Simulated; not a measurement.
Born–Oppenheimer molecular dynamics of C2H4FNSi (9 atoms, charge 0, multiplicity 1). It starts from a relaxed structure.

All numbers below come from UKS r2SCAN/6-31G.

```json
{
  "ensemble": "NVE (velocity Verlet)",
  "time step": "0.5 fs",
  "steps asked": "80",
  "starting velocities drawn for": "700 K",
  "seed": "411302"
}
```

First frame:

```xyz
9
Properties=species:S:1:pos:R:3
C -1.356 -0.481 -0.254
Si 0.190 0.167 0.625
N 1.943 -0.552 0.036
C 1.712 0.670 -0.271
F 2.494 1.571 -0.956
H -1.142 -0.635 -1.316
H -2.182 0.235 -0.162
H -1.674 -1.434 0.185
H 0.102 0.413 2.096
```

What does the run give?

All steps were run.

| Quantity | Value |
| --- | --- |
| steps done | 80 |
| time covered | 40 fs |
| mean temperature over the second half | 319 K |
| spread of the potential energy over the second half | 6.2 meV per atom |
| mean potential energy of the second half above the start | 38.3 meV per atom |

The conserved energy stayed within 0.13 meV per atom of its start (net change 0.078 meV per atom), so the integration is sound. A run of 0.04 ps of so small a system gives no equilibrium averages. Limits of this set-up: no polarisation functions.

What happens to the structure?

The same pairs are bonded in the first frame and the last. Pairs count as bonded within 1.25 times the sum of covalent radii (0.12 Å more for H–H). This is one draw of velocities; another would differ in detail.

How do temperature and energy run in time?


```json
{"time (fs)": "0.0", "T (K)": "700", "potential energy less start (eV)": "0.000", "conserved less start (meV/atom)": "0.00"}
{"time (fs)": "1.0", "T (K)": "674", "potential energy less start (eV)": "0.024", "conserved less start (meV/atom)": "0.02"}
{"time (fs)": "2.0", "T (K)": "607", "potential energy less start (eV)": "0.085", "conserved less start (meV/atom)": "0.06"}
{"time (fs)": "3.0", "T (K)": "524", "potential energy less start (eV)": "0.160", "conserved less start (meV/atom)": "0.10"}
{"time (fs)": "4.0", "T (K)": "450", "potential energy less start (eV)": "0.227", "conserved less start (meV/atom)": "0.11"}
{"time (fs)": "5.0", "T (K)": "393", "potential energy less start (eV)": "0.279", "conserved less start (meV/atom)": "0.10"}
{"time (fs)": "6.0", "T (K)": "349", "potential energy less start (eV)": "0.319", "conserved less start (meV/atom)": "0.10"}
{"time (fs)": "7.0", "T (K)": "314", "potential energy less start (eV)": "0.350", "conserved less start (meV/atom)": "0.11"}
{"time (fs)": "8.0", "T (K)": "295", "potential energy less start (eV)": "0.367", "conserved less start (meV/atom)": "0.13"}
{"time (fs)": "9.0", "T (K)": "305", "potential energy less start (eV)": "0.359", "conserved less start (meV/atom)": "0.12"}
{"time (fs)": "10.0", "T (K)": "338", "potential energy less start (eV)": "0.329", "conserved less start (meV/atom)": "0.08"}
{"time (fs)": "11.0", "T (K)": "370", "potential energy less start (eV)": "0.299", "conserved less start (meV/atom)": "0.05"}
{"time (fs)": "12.0", "T (K)": "382", "potential energy less start (eV)": "0.288", "conserved less start (meV/atom)": "0.05"}
{"time (fs)": "13.0", "T (K)": "375", "potential energy less start (eV)": "0.295", "conserved less start (meV/atom)": "0.07"}
{"time (fs)": "14.0", "T (K)": "360", "potential energy less start (eV)": "0.308", "conserved less start (meV/atom)": "0.08"}
{"time (fs)": "15.0", "T (K)": "345", "potential energy less start (eV)": "0.322", "conserved less start (meV/atom)": "0.08"}
{"time (fs)": "16.0", "T (K)": "330", "potential energy less start (eV)": "0.335", "conserved less start (meV/atom)": "0.07"}
{"time (fs)": "17.0", "T (K)": "311", "potential energy less start (eV)": "0.352", "conserved less start (meV/atom)": "0.08"}
{"time (fs)": "18.0", "T (K)": "293", "potential energy less start (eV)": "0.369", "conserved less start (meV/atom)": "0.11"}
{"time (fs)": "19.0", "T (K)": "292", "potential energy less start (eV)": "0.371", "conserved less start (meV/atom)": "0.13"}
{"time (fs)": "20.0", "T (K)": "319", "potential energy less start (eV)": "0.346", "conserved less start (meV/atom)": "0.11"}
{"time (fs)": "21.0", "T (K)": "362", "potential energy less start (eV)": "0.306", "conserved less start (meV/atom)": "0.07"}
{"time (fs)": "22.0", "T (K)": "397", "potential energy less start (eV)": "0.274", "conserved less start (meV/atom)": "0.05"}
{"time (fs)": "23.0", "T (K)": "408", "potential energy less start (eV)": "0.264", "conserved less start (meV/atom)": "0.06"}
{"time (fs)": "24.0", "T (K)": "401", "potential energy less start (eV)": "0.271", "conserved less start (meV/atom)": "0.08"}
{"time (fs)": "25.0", "T (K)": "387", "potential energy less start (eV)": "0.284", "conserved less start (meV/atom)": "0.09"}
{"time (fs)": "26.0", "T (K)": "373", "potential energy less start (eV)": "0.296", "conserved less start (meV/atom)": "0.08"}
{"time (fs)": "27.0", "T (K)": "358", "potential energy less start (eV)": "0.310", "conserved less start (meV/atom)": "0.07"}
{"time (fs)": "28.0", "T (K)": "333", "potential energy less start (eV)": "0.332", "conserved less start (meV/atom)": "0.07"}
{"time (fs)": "29.0", "T (K)": "298", "potential energy less start (eV)": "0.364", "conserved less start (meV/atom)": "0.09"}
{"time (fs)": "30.0", "T (K)": "263", "potential energy less start (eV)": "0.397", "conserved less start (meV/atom)": "0.11"}
{"time (fs)": "31.0", "T (K)": "238", "potential energy less start (eV)": "0.419", "conserved less start (meV/atom)": "0.11"}
{"time (fs)": "32.0", "T (K)": "228", "potential energy less start (eV)": "0.428", "conserved less start (meV/atom)": "0.10"}
{"time (fs)": "33.0", "T (K)": "227", "potential energy less start (eV)": "0.428", "conserved less start (meV/atom)": "0.10"}
{"time (fs)": "34.0", "T (K)": "234", "potential energy less start (eV)": "0.423", "conserved less start (meV/atom)": "0.10"}
{"time (fs)": "35.0", "T (K)": "248", "potential energy less start (eV)": "0.410", "conserved less start (meV/atom)": "0.10"}
{"time (fs)": "36.0", "T (K)": "273", "potential energy less start (eV)": "0.387", "conserved less start (meV/atom)": "0.10"}
{"time (fs)": "37.0", "T (K)": "306", "potential energy less start (eV)": "0.357", "conserved less start (meV/atom)": "0.09"}
{"time (fs)": "38.0", "T (K)": "338", "potential energy less start (eV)": "0.328", "conserved less start (meV/atom)": "0.07"}
{"time (fs)": "39.0", "T (K)": "359", "potential energy less start (eV)": "0.309", "conserved less start (meV/atom)": "0.06"}
{"time (fs)": "40.0", "T (K)": "365", "potential energy less start (eV)": "0.304", "conserved less start (meV/atom)": "0.08"}
```

Time of the run: 18 min on 1 CPU thread of a shared host.
